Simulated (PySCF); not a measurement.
## At⁺ (astatine, charge +1) across methods

[Xe] 4f14 5d10 6s2 6p3 7s1, high-spin 5S determinant (an excited configuration). All numbers are calculated (PySCF 2.14, a scalar-relativistic core potential, in aug-cc-pVTZ-PP with ECP60MDF (6s5p4d2f, 55 functions)).

```csv
method,E (hartree),mean ε 6s β (eV),mean ε 6p α (eV),mean ε 7s α (eV),Σ⟨r²⟩ (bohr²),⟨S²⟩
UHF,-260.73808,-32.794,-22.900,-8.753,75.06,6.003
wB97X,-261.8120,-33.806,-21.681,-8.865,73.70,6.001
PBE0,-261.8008,-30.893,-19.585,-7.703,73.16,6.001
B3LYP,-261.8717,-30.938,-19.152,-7.587,73.23,6.001
LC-wPBE,-261.8304,-33.805,-22.366,-9.173,73.26,6.002
r2SCAN,-261.9029,-29.883,-18.857,-7.220,73.71,6.002
LDA,-261.4626,-30.327,-18.320,-7.439,72.69,6.001
BP86,-261.9502,-30.025,-18.308,-7.413,72.77,6.001
PBE,-261.8161,-29.786,-18.217,-7.236,72.89,6.001
```

Energies and moments cover only the electrons outside the core potential. Spin-orbit coupling, which splits the p, d and f shells strongly at this Z, is absent. Spin-orbit coupling is strong in this species (close to jj coupling), so the high-spin LS determinant is a model state, not a physical level. The outer electron is Rydberg-like, and this basis confines it to a smaller radius and binds it less than a complete one would.
